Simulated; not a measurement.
`C[O][SnH]([OH])[Br]` + H₂O → `C[O][SnH]([OH])[OH]` + HBr  (formal hydrolysis of the Sn–Br bond)

Gas-phase electronic energies from the program, PBE0-D4/def2-TZVP geometries. CBS: MP2 limit from def2 TZ/QZ plus the TZ coupled-cluster correction, frozen cores. This one scheme is used for every species. Functionals use def2-TZVPP. B3LYP here is the variant with VWN-RPA as its local correlation; programs differ in this. def2 core potentials past Kr. For Br, Sn outer-core shells are correlated without core-valence functions, which leaves a few kJ/mol of doubt a bond. Scalar relativity is left out up to krypton. One conformer a species, not always the lowest.

```csv
level,ΔE (kcal/mol)
B3LYP-D4,19.5
ωB97X-V,18.5
PBE,19.0
PBE0,20.4
MP2/def2-TZVPP,19.1
SCS-MP2/def2-TZVPP,18.1
CCSD(T)/def2-TZVPP,18.0
MP2/def2-QZVPP,20.2
```

(1) What does CCSD(T)/CBS give? (An estimate is asked.)

Largest T1 diagnostic among the species: 0.014.

Answers

(1) The calculation gave: +20.0 kcal/mol. The listed levels differ from it by -0.5, -1.5, -1.0, 0.4, -0.9, -1.9, -2.0, 0.2 kcal/mol.

The D4 term adds +0.9 kcal/mol with B3LYP and +0.5 kcal/mol with PBE0; it sums over pairs of atoms, weighted by their polarisabilities, and B3LYP, whose exchange is more repulsive, gets the larger term. In def2-TZVPP, CCSD(T) changes the Hartree–Fock value by −2.6 kcal/mol (the triples alone add −0.2 kcal/mol) and MP2 changes it by −1.5 kcal/mol. From PBE to PBE0 (25 % exact exchange), in def2-TZVPP and without D4, ΔE moves by +1.4 kcal/mol.

CCSD(T)/CBS has its own doubt, a few kJ/mol and more with outer-core shells, so smaller differences from it don't rank the levels.

Wall-clock times of runs on species here (2 to 11 atoms): PBE0-D4/def2-TZVPP single point (4 runs), 0.2 to 7 s each on 2 to 4 threads; PBE0-D4/def2-TZVP relaxation (4 runs), 0.8 to 50 s each on 2 to 4 threads, plus one NVIDIA H100 GPU for one of the runs. They ran on AMD EPYC 7R13 or Intel Xeon Platinum 8581C (where recorded). Some hosts and some GPUs were shared, so the times are rough. The program was a development build.
